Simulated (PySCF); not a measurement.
## From a computed spectrum to the compound

A species of 12 atoms with charge 3 has these harmonic modes (PBE0, small Gaussian bases with core potentials, PySCF 2.14.0):

| cm⁻¹ | km/mol | symmetry |
| --- | --- | --- |
| 88 | 7.7 | a'' |
| 136 | 5.3 | a' |
| 253 | 29.9 | a' |
| 360 | 0.0 | a'' |
| 388 | 3.9 | a'' |
| 635 | 4.1 | a' |
| 657 | 17.8 | a' |
| 664 | 81.0 | a'' |
| 726 | 7.0 | a'' |
| 816 | 17.4 | a'' |
| 944 | 0.0 | a'' |
| 1009 | 171.4 | a' |
| 1013 | 0.3 | a'' |
| 1035 | 12.4 | a' |
| 1051 | 0.8 | a' |
| 1059 | 0.3 | a'' |
| 1116 | 2.6 | a' |
| 1190 | 2.9 | a' |
| 1214 | 5.8 | a' |
| 1336 | 35.7 | a' |
| 1385 | 0.8 | a' |
| 1483 | 25.9 | a' |
| 1500 | 64.2 | a' |
| 1577 | 19.7 | a' |
| 1625 | 44.4 | a' |
| 2944 | 20.0 | a' |
| 3204 | 34.4 | a' |
| 3214 | 48.6 | a' |
| 3222 | 100.1 | a' |
| 3226 | 63.9 | a' |

(1) Which species is it, and in which structure?

Answers

(1) [La(py)]3+ (singlet):
```xyz
12

La   -0.1529    0.0000   -1.2913
N     0.4401    0.0000    0.9058
C     1.5369    0.0000    1.7147
C    -0.8120    0.0000    1.4563
C     1.3847    0.0000    3.0946
C    -1.0364    0.0000    2.8184
C     0.0974    0.0000    3.6540
H     2.5284    0.0000    1.2481
H    -1.7031    0.0000    0.7799
H     2.2773    0.0000    3.7307
H    -2.0533    0.0000    3.2248
H    -0.0307    0.0000    4.7441
```
Ideal gas at 298.15 K and 1 bar: S = 351.7 J/(mol K), Cp = 101.0 J/(mol K), H − H(0 K) = 19.0 kJ/mol (rigid rotor, harmonic modes, spin degeneracy alone). 
 Other answers can fit too; this one was computed.

The PySCF run behind this (12 atoms in its input) needed 7.5 min of wall time on 4 threads of Intel Xeon at 2.7 GHz. The host was shared with other jobs.
